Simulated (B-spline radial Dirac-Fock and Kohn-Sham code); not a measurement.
## How core holes in Lr decay

System: atomic lawrencium, configuration [Rn] 5f14 7s2 7p1.

The run's input, task.json:

```json
{"items": [{
  "Z": 103,
  "q": 0,
  "cfg": [[1, 0, 2], [2, 0, 2], [2, 1, 6], [3, 0, 2], [3, 1, 6], [3, 2, 10], [4, 0, 2], [4, 1, 6], [4, 2, 10], [4, 3, 14], [5, 0, 2], [5, 1, 6], [5, 2, 10], [5, 3, 14], [6, 0, 2], [6, 1, 6], [7, 0, 2], [7, 1, 1]],
  "A": 266,
  "rrms": 5.9465,
  "do": ["binding", "quiet", "decay"],
  "holes": ["K", "L1", "L2", "L3", "M1", "M2", "M3", "M4", "M5", "N1", "N2", "N3", "N4", "N5", "N6", "N7"]
}]}
```

Run with: `python xray_run.py task.json out`

These are calculated numbers from a radial finite-basis atomic code; the model is independent-particle radiative and Coulomb Auger rates from relativistic LDA hole-state orbitals, with Dirac-Fock energies.

Partial widths are in eV. Coster-Kronig decay leaves a hole in the same principal shell; its rates are the weakest part of the model, often 1.5 to 2.5 times too large and more for N holes. Holes without an open Auger channel, or with an unreliable SCF state, are not listed.

| hole | radiative | Auger | Coster-Kronig | total | fluorescence yield | lifetime (fs) |
| --- | --- | --- | --- | --- | --- | --- |
| K | 142 | 2.60 | 0 | 145 | 0.982 | 0.00455 |
| L1 | 4.45 | 2.41 | 11.5 | 18.4 | ? | ? |
| L2 | 7.44 | 3.17 | 2.59 | 13.2 | 0.564 | 0.0499 |
| L3 | 6.05 | 5.23 | 0 | 11.3 | 0.536 | 0.0584 |
| M1 | 0.239 | 1.94 | 19.3 | 21.4 | 0.0112 | 0.0307 |
| M2 | 0.244 | 2.02 | 14.9 | 17.2 | 0.0142 | 0.0383 |
| M3 | 0.276 | 3.13 | 9.43 | 12.8 | 0.0215 | 0.0513 |
| M4 | 0.390 | 4.35 | 0.540 | 5.28 | 0.0738 | 0.125 |
| M5 | 0.354 | 4.72 | 0 | 5.07 | 0.0697 | 0.130 |
| N1 | 0.0176 | 0.683 | 15.5 | 16.2 | 0.00109 | 0.0406 |
| N2 | 0.0206 | 0.724 | 12.3 | 13.1 | 0.00157 | 0.0504 |
| N3 | 0.0134 | 0.851 | 9.10 | 9.96 | 0.00134 | 0.0661 |
| N4 | 0.00975 | 1.01 | 5.51 | 6.53 | 0.00149 | 0.101 |
| N5 | 0.00763 | 1.15 | 5.05 | 6.21 | 0.00123 | 0.106 |
| N6 | 0.000333 | 1.06 | 0.000779 | 1.06 | 0.000315 | 0.623 |
| N7 | 0.000291 | 1.14 | 0 | 1.14 | 0.000256 | 0.580 |

Task: What are the fluorescence yield and the lifetime of the L1 hole?

Result: The yield is the radiative width over the total, 0.242, and the lifetime is ħ/Γ = 0.0358 fs.
